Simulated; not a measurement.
Start from `C[SiH](C)I` and change one atom or group to get `B[SiH](C)C`.

PBE0-D4/def2-TZVP geometries, multiplicity 1.

Elements past krypton have def2 core potentials.

| property | `C[SiH](C)I` |
| --- | --- |
| HOMO energy (B3LYP/def2-TZVPP) / eV | -7.14 |
| HOMO energy (ωB97M-V/def2-TZVPP) / eV | -9.52 |
| size of the dipole moment (ωB97M-V/def2-TZVPP) / D | 2.34 |
| LUMO energy (B3LYP/def2-TZVPP) / eV | -0.27 |
| HOMO energy (PBE/def2-TZVPP) / eV | -6.26 |
| HOMO–LUMO gap (B3LYP/def2-TZVPP) / eV | 6.87 |

(1) What does the change do to each property? (Estimate.)

Answers

(1) The program gave:
```tsv
property	`B[SiH](C)C`	shift
HOMO energy (B3LYP/def2-TZVPP) / eV	-7.61	-0.47
HOMO energy (ωB97M-V/def2-TZVPP) / eV	-9.96	-0.44
size of the dipole moment (ωB97M-V/def2-TZVPP) / D	0.77	-1.57
LUMO energy (B3LYP/def2-TZVPP) / eV	-2.38	-2.11
HOMO energy (PBE/def2-TZVPP) / eV	-6.56	-0.30
HOMO–LUMO gap (B3LYP/def2-TZVPP) / eV	5.23	-1.64
```

With PBE0 the HOMO falls by 0.39 eV and the LUMO falls by 2.12 eV, so the gap narrows by about 1.73 eV. PBE moves the HOMO by -0.30 eV and ωB97M-V by -0.44 eV. Dipoles are sizes alone; their direction can turn.

B3LYP here is the variant with VWN-RPA as its local correlation; programs differ in this.

Spin–orbit coupling is left out; it splits and shifts lone-pair levels of the heavy atoms by tenths of an eV.

Positive LUMOs are unbound, so they and the gaps depend on the basis.

Wall-clock times of runs on species here (11 to 13 atoms): PBE0-D4/def2-TZVPP single point (2 runs), 1.8 to 3.5 s each; wB97M-V/def2-TZVPP single point (2 runs), 6.5 to 13 s each; B97M-V/def2-TZVPP single point, 12 s; PBE0-D4/def2-TZVP relaxation (2 runs), 12 to 21 s each; PBE0-D4/def2-TZVP vibrational analysis, 2.9 min. They ran on 4 threads of Arm Neoverse V2 or Intel Xeon Platinum 8375C. The hosts were shared with other jobs. The program was a development build.
